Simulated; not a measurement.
The numbers below are computed, except where a source is named.
The berkelium ion Bk4+, configuration [Rn] 5f7 (the NIST ground configuration). Level of theory: scalar-relativistic Kohn-Sham, exchange-only LDA, spin-polarised, spherical densities, point nucleus; open shells are filled with parallel spins first (spin-orbit coupling, left out, can overturn this in heavy ions) (a radial shooting solver on a logarithmic mesh with Libxc functionals).

Unscreened Slater integrals over Kohn-Sham orbitals (cm^-1). They are taken over the spin-up orbitals.

F0(5f,5f): 179720
F2(5f,5f): 90235
F4(5f,5f): 59185
F6(5f,5f): 43542
F0(5f,6p): 142310
F2(5f,6p): 63197
G2(5f,6p): 39954
G4(5f,6p): 29990
F0(5f,6s): 162670
G3(5f,6s): 50667
F0(5f,5d): 206690
F2(5f,5d): 99849
F4(5f,5d): 64866
G1(5f,5d): 119870
G3(5f,5d): 74317
G5(5f,5d): 53139
F0(6p,6p): 125730
F2(6p,6p): 69116
F0(6p,6s): 136690
G1(6p,6s): 84863
F0(6p,5d): 152730
F2(6p,5d): 51717
G1(6p,5d): 14936
G3(6p,5d): 14436
F0(6s,6s): 152870
F0(6s,5d): 179350
G2(6s,5d): 31288
F0(5d,5d): 250620
F2(5d,5d): 132660
F4(5d,5d): 90537

Derived for the open shells (J is the average intra-shell exchange parameter used in DFT+U). 5f: F4/F2 = 0.656, F6/F2 = 0.483, J = (286 F2 + 195 F4 + 250 F6)/6435 = 7496 cm^-1.

The run behind this took 0.34 s (wall time) on one thread of Arm Neoverse V2. The host was shared, so the time is rough.
